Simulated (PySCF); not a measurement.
Highest orbital energy against ionisation energy along the noble gases

Calculated with PySCF 2.14, no spin-orbit coupling. Each cell gives −ε(HOMO) / ΔSCF in eV; NIST values include spin-orbit coupling, (s) semi-empirical, (t) theoretical.

```json
{"species": "Ne²⁺ (ANO-RCC-VTZP, spin-free X2C)", "UHF": "64.122 / 61.849", "LDA": "52.124 / 63.617", "PBE": "52.532 / 63.879", "PBE0": "55.734 / 63.735", "r2SCAN": "53.379 / 63.616", "NIST (lowest levels)": "63.423"}
{"species": "Ar²⁺ (ANO-RCC-VTZP, spin-free X2C)", "UHF": "40.423 / 39.387", "LDA": "34.085 / 40.824", "PBE": "34.145 / 40.710", "PBE0": "36.000 / 40.712", "r2SCAN": "34.571 / 40.679", "NIST (lowest levels)": "40.735 ± 0.012 (s)"}
{"species": "Kr²⁺ (ANO-RCC-VTZP, spin-free X2C)", "UHF": "35.146 / 34.337", "LDA": "29.983 / 35.828", "PBE": "29.862 / 35.519", "PBE0": "31.468 / 35.541", "r2SCAN": "30.304 / 35.615", "NIST (lowest levels)": "35.838 ± 0.02"}
{"species": "Xe²⁺ (ANO-RCC-VTZP, spin-free X2C)", "UHF": "30.079 / 29.389", "LDA": "25.941 / 30.858", "PBE": "25.754 / 30.504", "PBE0": "27.109 / 30.527", "r2SCAN": "26.078 / 30.520", "NIST (lowest levels)": "31.05 ± 0.04 (s)"}
{"species": "Rn²⁺ (ANO-RCC-VTZP, spin-free X2C)", "UHF": "28.173 / 27.530", "LDA": "24.430 / 29.054", "PBE": "24.196 / 28.675", "PBE0": "25.459 / 28.682", "r2SCAN": "24.455 / 28.585", "NIST (lowest levels)": "29.4 ± 1 (s)"}
```

How far is −ε(HOMO) from ΔSCF on average for each method, and why?

UHF 1.09 eV; LDA -6.72 eV; PBE -6.56 eV; PBE0 -4.69 eV; r2SCAN -6.05 eV. Hartree-Fock orbital energies lack relaxation and so exceed the ΔSCF value; semilocal functionals have convex E(N) from self-interaction, so their HOMO lies far too high; exact exchange moves hybrids part of the way back.
